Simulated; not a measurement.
```yaml
crystal:
  periodic: [false, false, false]
  atoms:
    - {symbol: Si, position_ang: [-0.288020, 1.565343, -0.589991]}
    - {symbol: Si, position_ang: [0.287063, -1.565125, 0.591038]}
    - {symbol: C, position_ang: [-0.540885, -0.253269, -0.407914]}
    - {symbol: C, position_ang: [0.541842, 0.253062, 0.406877]}
basis:
  gaussian: {orbitals: cc-pVDZ, point_charges: [{charge: 2.00, position_ang: [3.142, 0.174, 0.049]}]}
total_charge: 1
magnetization: {spin_polarized: false, initial_magnetization: 1}
hamiltonian: {xc: {name: LC-wPBE}}
output: {forces: true}
```

```sh
$ dft run in.yaml --threads 4 --pin off --events-out ev --progress --plain --max-ram 3916MiB
```

Output, abridged:

```
Functional definition: LC-wPBE
836 factors; their error is unknown
242 factors; integrals over basis functions are off by at most 1.8e-5 eV
mean field evaluation 1: about -17788.7863 eV, gradient 6.6e1 eV
mean field evaluation 2: about -17781.2692 eV, gradient 7.7e1 eV
mean field evaluation 4: about -17801.6817 eV, gradient 3.5e0 eV
mean field evaluation 8: about -17801.8252 eV, gradient 3.6e-1 eV
mean field evaluation 16: about -17801.8105 eV, gradient 9.0e-3 eV
mean field evaluation 32: about -17801.8105 eV, gradient 4.1e-5 eV
mean field -17801.81046827 eV, -654.2044682085 hartree, gradient 2.0e-5 eV, S^2 0.750000; 5 other end points of the search recorded, 0 dependent functions left out
reference -17801.81046828 eV, -654.2044682087 hartree; 20, 19 occupied and 44, 45 virtual orbitals, 836 factors
Total energy: -17801.81046828 eV, -654.2044682087 hartree
Atom 0 at    -0.288020     1.565343    -0.589991 Å, force    -0.980518    -1.655312     0.558468 eV/Å
Atom 1 at     0.287063    -1.565125     0.591038 Å, force    -0.847987    -2.696747     0.439622 eV/Å
Atom 2 at    -0.540885    -0.253269    -0.407914 Å, force    -0.284258     1.639899     0.152784 eV/Å
Atom 3 at     0.541842     0.253062     0.406877 Å, force     3.571231     2.624038    -2.041483 eV/Å
Dipole moment:    -1.214426     0.538472    -0.377194 e Å
```

Hardware: 4 threads of Arm Neoverse V2 on a shared host. Wall time 2.3 s.

LC-ωPBE has ω = 0.4 bohr⁻¹.

With spin_polarized false and unpaired electrons the run is restricted open-shell.

The dipole of an ion depends on the origin.
